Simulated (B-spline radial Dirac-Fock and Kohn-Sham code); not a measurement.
**Elastic scattering of 55.8 keV electrons by atomic astatine**

Calculated with a radial finite-basis atomic code, using relativistic (Dirac) partial waves in the static field of the Dirac-Fock atom with Furness-McCarthy exchange, without polarisation or absorption potentials.

Input of the calculation (task.json; shells as n, l, electrons):

```json
{"items": [{
  "Z": 85,
  "q": 0,
  "cfg": [[1, 0, 2], [2, 0, 2], [2, 1, 6], [3, 0, 2], [3, 1, 6], [3, 2, 10], [4, 0, 2], [4, 1, 6], [4, 2, 10], [4, 3, 14], [5, 0, 2], [5, 1, 6], [5, 2, 10], [6, 0, 2], [6, 1, 5]],
  "A": 210,
  "rrms": 5.5391,
  "do": "elastic",
  "energies": [[55800.0, 0]],
  "theta": [0, 0.5, 1, 2, 4, 8, 12, 16, 24, 32, 45, 60, 75, 90, 105, 120, 135, 150, 165, 180]
}]}
```

Run with: `python xray2_run.py task.json out`

```
θ (°)  dσ/dΩ (a₀²/sr)  Sherman function
    0             621             0.000
  0.5             469             0.000
    1             245             0.000
    2            64.1             0.000
    4            10.4             0.000
    8            1.28             0.000
   12           0.354            -0.001
   16           0.142             0.000
   24          0.0355             0.009
   32          0.0133             0.029
   45         0.00433             0.058
   60         0.00182             0.022
   75         0.00102            -0.102
   90        0.000684            -0.255
  105        0.000518            -0.370
  120        0.000430            -0.409
  135        0.000382            -0.371
  150        0.000356            -0.275
  165        0.000344            -0.145
  180        0.000340             0.000
```

The total elastic cross section is 1.29 a₀², the first transport cross section 0.0142 a₀² and the second, weighted with (3/2) sin²θ, 0.0291 a₀². The mean deflection is ⟨1 − cos θ⟩ = 0.0110, and 0.22 % of the collisions scatter beyond 90°.
